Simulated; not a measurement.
Species: Fe I. Configuration: [Ar] 3d6 4s2.

Calculated with a radial shooting solver on a logarithmic mesh with Libxc functionals: non-relativistic Kohn-Sham, TASK exchange with Perdew-Wang LDA correlation, spin-polarised, spherical densities, point nucleus; open shells are filled with parallel spins first; meta-GGA in the generalised Kohn-Sham scheme.

Energy parts (eV):
| part | energy |
|---|---|
| total | -34371.098 |
| kinetic | 34329.806 |
| electron-nucleus | -81796.217 |
| Hartree | 14591.853 |
| exchange-correlation | -1496.540 |

Orbitals (lengths in bohr, moments of r in powers of bohr):
orbital	occ.	eigenvalue (eV)	<r^2>	<r>
1s down	1	-6958.147	0.004710	0.05925
1s up	1	-6958.105	0.004710	0.05925
2s up	1	-818.0296	0.08646	0.2706
2s down	1	-814.7739	0.08593	0.2698
2p up	3	-705.1869	0.06915	0.2372
2p down	3	-702.8741	0.06861	0.2364
3s up	1	-98.5667	0.7820	0.8224
3s down	1	-92.6596	0.7886	0.8262
3p up	3	-64.9700	0.8790	0.8626
3p down	3	-58.9142	0.8896	0.8680
3d up	5	-10.2651	1.558	1.083
4s up	1	-6.3339	9.536	2.869
4s down	1	-5.0277	12.35	3.271
3d down	1	-4.1907	2.220	1.237

The highest occupied level is 3d down at -4.191 eV. The electron density at the nucleus is 1.19e+04 e/bohr^3. Spin moment in Bohr magnetons: 4. For comparison, the ionisation energy in NIST's Atomic Spectra Database is 7.902 eV (measured). In exact Kohn-Sham theory the highest level is minus the ionisation energy, but local and semilocal functionals leave it too shallow, through self-interaction and a potential that decays too fast; potentials with the right tail come closer. The density falls to 0.001 e/bohr^3 at r = 4.52 bohr. The spin density at the nucleus is 1.148 e/bohr^3 (1s 0.091, 2s -2.921, 3s 1.742, 4s 2.236), a Fermi contact field of 60.2 T. Summed over all electrons, <r^2> = 39.36 bohr^2, which gives a Langevin (diamagnetic) susceptibility term of -31.2 x 10^-6 cm^3/mol. Virial ratio -V/T = 2.00120.

Empty levels of this run are not shown, since the potential may be unsettled where no density lies.

Timing: the calculation behind this took 0.24 s of wall time on one thread (processor not recorded).
